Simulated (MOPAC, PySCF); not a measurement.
CH2ClNSi, SMILES `N#C[SiH2]Cl`, neutral singlet in the gas phase. 

Cartesian coordinates (Å):
```xyz
6

N      2.4327     0.2690    -0.0416
C      1.2930     0.1057    -0.0199
Si    -0.5302    -0.1752     0.0159
Cl    -1.4564     1.6337    -0.0799
H     -0.8825    -0.9882    -1.1631
H     -0.8565    -0.8450     1.2886
```
Charge 0, multiplicity 1.

All levels are single points at this geometry (PBE0-D4/def2-TZVP); Pople sets use spherical d functions. Orbital energies aren't observables, and empty levels follow the basis.

| level | HOMO (eV) | LUMO (eV) | gap (eV) | dipole (D) | vertical IE, Delta-SCF (eV) |
|---|---|---|---|---|---|
| PBE-D3(BJ)/def2-TZVP in PySCF | -8.28 | -2.33 | 5.96 | 2.99 | – |
| PBE0-D4/def2-TZVP in PySCF | -9.66 | -1.38 | 8.28 | 3.08 | 11.84 |
| B3LYP/3-21G in PySCF | -9.27 | -1.40 | 7.87 | 2.91 | – |
| B3LYP/6-31G* in PySCF | -9.29 | -1.41 | 7.89 | 2.92 | 11.71 |
| B3LYP/LANL2DZ in PySCF | -9.40 | -1.59 | 7.81 | 3.29 | – |
| M06-2X/6-31G* in PySCF | -10.86 | -0.32 | 10.54 | 3.00 | – |
| PBE/6-31G* in PySCF | -8.17 | -2.15 | 6.02 | 2.81 | 11.29 |
| SVWN5/6-31G* in PySCF | -8.23 | -2.38 | 5.85 | 2.90 | – |
| HF/6-31G* in PySCF | -12.88 | 2.22 | 15.10 | 3.20 | – |
| HF/STO-3G in PySCF | -10.91 | 7.56 | 18.46 | 3.37 | – |
| AM1 in MOPAC | -11.89 | -0.90 | 11.00 | 2.52 | – |
| PM3 in MOPAC | -10.54 | -0.72 | 9.81 | 3.23 | – |
| PM6 in MOPAC | -11.42 | -1.21 | 10.21 | 2.90 | – |
